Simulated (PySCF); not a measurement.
C₆ coefficients of unlike pairs at M06

Calculated with PySCF 2.14 from the dipole response of each species, C₆(A,B) = (3/π) ∫ α_A(iu) α_B(iu) du, in atomic units, from isotropic polarisabilities. For ions this is the dispersion term alone; charge-induced terms of lower order in 1/R come first.

```csv
species,configuration,basis,relativity,α (bohr³),C₆ (like pair)
Rn³⁺,[Xe] 4f14 5d10 6s2 6p3 (4S),aug-cc-pV5Z-PP with ECP60MDF (8s8p6d4f3g2h),core potential,11.37,80.26
Ni,[Ar] 3d8 4s2 (3F),aug-cc-pVDZ (7s6p4d2f),none,39.59,275.4
Pt⁺,[Xe] 4f14 5d9 (2D),"aug-cc-pVTZ-PP with one added diffuse shell each of s, p, d, f, g type with ECP60MDF (7s7p6d4f3g)",core potential,15.80,116.8
B⁺,[He] 2s2 (1S),def2-TZVPPD (6s3p3d1f),none,10.18,26.13
```

**Question.** Estimate C₆ for B⁺ with Rn³⁺.

**Answer.** The integral gives 41.49. The combination rule 2 C_A C_B / (C_A α_B/α_A + C_B α_A/α_B) gives 41.50 and the geometric mean 45.80.

No spin-orbit coupling is included, so Rn³⁺, close to jj coupling, stand for model states.

The other pairs:

| pair | C₆ |
| --- | --- |
| B⁺, Pt⁺ | 51.79 |
| Pt⁺, Ni | 162.7 |
| Ni, Rn³⁺ | 129.2 |
| Pt⁺, Rn³⁺ | 96.43 |
| B⁺, Ni | 83.85 |
